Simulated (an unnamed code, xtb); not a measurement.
One start relaxed at several levels (xtb for GFN2-xTB, else the unnamed code in def2-TZVP; the unnamed code runs restricted): CH4Cl2Si2, drawn as ClC1(Cl)[SiH2][SiH2]1.

```xyz
9

Cl    -1.6061     0.8150     1.5521
Cl    -1.9850    -1.0265    -0.8120
Si     0.7260    -0.8741     0.5645
Si     0.3418     0.9363    -0.7841
C     -0.8779    -0.0518     0.1810
H      0.9765    -2.1134    -0.1862
H      1.3053    -0.5139     1.8671
H      0.7242     2.2140    -0.1646
H      0.3953     0.6145    -2.2180
```
Charge 0, spin multiplicity 1.

Bonds are judged by distance (1.2 times the sum of covalent radii, 1.32 for bridging hydrogen, 1.5 where pieces are held stiffly; atoms across a flat four-ring of two O, N, S or halogen bridges, and doubly bridged s-block atoms, are not joined).

| level | first stationary point | lowering from it (kcal/mol) | final structure | point group | C–Cl bonds (Å) | C–Si bonds (Å) | Si–Si bonds (Å) | lowest mode (cm⁻¹) | rough cost (core-s, shared machine) |
|---|---|---|---|---|---|---|---|---|---|
| GFN2-xTB | minimum | 0.0 | same bonds | C2v | 1.781 | 1.955 | 2.311 | 107 | - |
| PBE | minimum | 0.0 | same bonds | C2v | 1.786 | 1.929 | 2.288 | 70 | 300 |
| PBE0 | minimum | 0.0 | same bonds | C2v | ? | ? | ? | 76 | 500 |

Estimate the withheld PBE0 entries.


- PBE0, C–Cl bonds (Å): 1.766
- PBE0, C–Si bonds (Å): 1.917
- PBE0, Si–Si bonds (Å): 2.270

GFN2-xTB: Another start of this set ends 71.1 kcal/mol lower at this level (Cl/[SiH]=C\[SiH2]Cl; C1).
PBE: Another start of this set ends 72.6 kcal/mol lower at this level ([SiH2]=C[SiH](Cl)Cl; Cs).
PBE0: Another start of this set ends 75.6 kcal/mol lower at this level ([SiH2]=C[SiH](Cl)Cl; Cs).
